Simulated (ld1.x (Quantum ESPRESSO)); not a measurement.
# Building the TM potential for lutetium (PBE, non-relativistic).

The input file (ld1.x (Quantum ESPRESSO) 7.5):

```
&input
   title='Lu', zed=71., rel=0, dft='PBE', iswitch=3,
   config='[Xe] 4f14 5d1 6s2 6p0',
   nld=4, rlderiv=2.90, eminld=-6.0, emaxld=5.0, deld=0.02
 /
 &inputp
   pseudotype=2, tm=.true., lloc=-1, rcloc=2.45,
   nlcc=.false.,
   file_pseudopw='Lu.UPF', file_wfcaegen='ae.wfc', file_wfcncgen='nc.wfc', file_beta='beta', file_chi='chi'
 /
4
5S  1  0   2.00   0.00  1.45  1.45  0.0
5P  2  1   6.00   0.00  2.00  2.00  0.0
5D  3  2   1.00   0.00  2.65  2.65  0.0
4F  4  3  14.00   0.00  0.70  0.70  0.0
 &test
   configts(1)='4f14 5s2 5p6 5d1 6s2 6p0'
 /
```

Command:

```bash
ld1.x < Lu.in > Lu.out
```

Output (shortened: banner, matrices, multipoles, cross overlaps and the repeated all-electron block are left out):

```
[... start of the log left out ...]

      Wfc   5P  rcut= 1.988  Using Troullier-Martins method

      Wfc   5D  rcut= 2.618  Using Troullier-Martins method

      Wfc   4F  rcut= 0.696  Using Troullier-Martins method

       Warning: n=2, l=0 expected 1 nodes, found 2
       Setting wfc to zero for this iteration
       (This warning will only be printed once per wavefunction)

     ------------------- End of pseudopotential generation -------------------

     Computing logarithmic derivative in   2.91127

       Warning: n=1, l=0 expected 0 nodes, found 1
       Setting wfc to zero for this iteration
       (This warning will only be printed once per wavefunction)

       Warning: n=4, l=3 expected 0 nodes, found 1
       Setting wfc to zero for this iteration
       (This warning will only be printed once per wavefunction)

       Warning: n=2, l=1 expected 0 nodes, found 1
       Setting wfc to zero for this iteration
       (This warning will only be printed once per wavefunction)

     [... 2 repeated lines left out ...]
       (This warning will only be printed once per wavefunction)

 %%%%%%%%%%%%%%%%%%%%%%%%%%%%%%%%%%%%%%%%%%%%%%%%%%%%%%%%%%%%%%%%%%%%%%%%%%%%%%
     Error in routine run_pseudo (1):
     Errors in PS-KS equation
 %%%%%%%%%%%%%%%%%%%%%%%%%%%%%%%%%%%%%%%%%%%%%%%%%%%%%%%%%%%%%%%%%%%%%%%%%%%%%%

     stopping ...
```

The run stopped because the pseudo-atom solver did not find the valence states with the expected number of nodes, which is the usual sign of a ghost state.

The run took about 0.39 s on one core of a shared server CPU.
